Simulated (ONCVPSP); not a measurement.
Scattering properties, ONCV potential for nickel

ONCVPSP 4.0.1 input, shortened (lines: element, Z, core and valence counts, functional; n l f; lmax; l rc ep ncon nbas qcut; lloc lpopt rc5 dvloc0; l nproj debl; icmod fcfact rcfact), LDA (Perdew-Zunger), scalar-relativistic:

```
  Ni 28.00    5    2        3      upf
    1    0    2.00
    2    0    2.00
    2    1    6.00
    3    0    2.00
    3    1    6.00
    3    2    9.00
    4    0    1.00
    2
    0    2.45    0.00    3    6    3.20
    1    2.45    0.35    3    7    4.00
    2    1.05    0.00    5   10   12.70
    4    5    1.05    3.00
    0    2    0.70
    1    2    2.30
    2    2    2.50
    1    0.70    0.00
```

In the p channel the program set the typed energies aside and used 0.050, 2.350 Ha.

The phase is arctan(r·R′/R) of the radial function R(r), unwrapped; energies in Ha, scanned from -2 to 5 Ha. A pole is an energy at which the radial function vanishes at the test radius. The pseudo phase is shifted by a multiple of π to meet the all-electron one at the reference energy, and phase errors are pseudo minus all-electron; the curves can meet again beyond the range given. Levels narrower than the energy grid can be missing from the lists of poles.

| channel | radius (bohr) | reference energy (Ha) | poles, all-electron | poles, pseudo | unbroken range about the reference energy with phases within 0.05 rad | phase error 1 Ha above the reference energy (rad) |
| --- | --- | --- | --- | --- | --- | --- |
| s | 2.49 | -0.17 | 0.82 | 0.82, 4.90 | the whole range | +0.000 |
| p | 2.49 | 0.05 | 1.36 | 1.35, 4.10 | below 2.9 | -0.001 |
| d | 1.06 | -0.18 | 1.76 | 1.76 | the whole range | +0.000 |

Note: ghosts flagged at negative energy: s at -0.10 eV; GHOST(+) flagged for p at 118.7 eV. A true bound ghost makes a file unfit for plane-wave use.

Phases in the d channel:

```
E (Ha)  all-electron  pseudo
 -1.98         0.459   0.460
 -1.80         0.338   0.338
 -1.62         0.194   0.195
 -1.44         0.031   0.031
 -1.26        -0.149  -0.148
 -1.08        -0.334  -0.334
 -0.90        -0.514  -0.514
 -0.72        -0.678  -0.678
 -0.54        -0.823  -0.823
 -0.36        -0.946  -0.946
 -0.18        -1.050  -1.050
  0.00        -1.137  -1.137
  0.18        -1.212  -1.212
  0.36        -1.275  -1.275
  0.54        -1.329  -1.329
  0.72        -1.377  -1.377
  0.90        -1.419  -1.419
  1.08        -1.456  -1.456
  1.26        -1.490  -1.490
  1.44        -1.521  -1.521
  1.62        -1.550  -1.550
  1.80        -1.576  -1.576
  1.98        -1.601  -1.601
  2.16        -1.625  -1.625
  2.34        -1.648  -1.648
  2.52        -1.670  -1.670
  2.70        -1.692  -1.692
  2.88        -1.714  -1.714
  3.06        -1.736  -1.736
  3.24        -1.758  -1.758
  3.42        -1.780  -1.780
  3.60        -1.803  -1.803
  3.78        -1.827  -1.827
  3.96        -1.852  -1.852
  4.14        -1.879  -1.879
  4.32        -1.907  -1.907
  4.50        -1.938  -1.937
  4.68        -1.971  -1.970
  4.86        -2.007  -2.006
```

The ONCVPSP run behind this took 2.9 s of wall time on one thread (processor not recorded). Launch command: `oncvpsp.x < Ni.dat > Ni.out`.
